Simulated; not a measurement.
Results of a calculation; reference values are marked as such.
F II, 8 electrons, occupied as 2s2 2p6 (not the ground configuration). Code: a radial shooting solver on a logarithmic mesh with Libxc functionals. Model: Dirac Kohn-Sham, BP86, spin-unpolarised, spherical densities, finite nucleus; Fermi nuclear charge, rms radius 2.8976 fm.

Unscreened Slater integrals over Kohn-Sham orbitals (cm^-1). Large and small components are both included.

F0(2p3/2,2p3/2): 253460
F2(2p3/2,2p3/2): 114350
F0(2p3/2,2p1/2): 253760
G2(2p3/2,2p1/2): 114410
F0(2p3/2,2s1/2): 239230
G1(2p3/2,2s1/2): 139670
F0(2p1/2,2p1/2): 254050
F0(2p1/2,2s1/2): 239460
G1(2p1/2,2s1/2): 139680
F0(2s1/2,2s1/2): 230000

Run time: the calculation behind this took 0.06 s (wall time) on one thread of Arm Neoverse N1. The host was shared, so the time is rough.
